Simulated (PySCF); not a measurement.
ZnBr, SMILES [Br][Zn+], charge +1. Atoms are numbered in the order given.

```xyz
2

Zn     0.0000     0.0000    -1.1805
Br     0.0000     0.0000     1.0119
```
Charge +1, spin multiplicity 1.

Geometry optimised at PBE0-D3(BJ)/def2-TZVP. The multiplicity is an assumed one; other spin states were not compared.

All values below come from CAM-B3LYP/def2-TZVPD (PySCF).

Mulliken values depend strongly on the basis, most of all with diffuse functions as here. ESP charges are fitted to the potential on shells at 1.4 to 2.0 van der Waals radii. Atomic charges (e):

| atom | meta-Löwdin | Mulliken | ESP fit | IAO |
|---|---|---|---|---|
| Zn1 | 1.29 | 0.74 | 1.13 | 1.36 |
| Br2 | -0.29 | 0.26 | -0.13 | -0.36 |
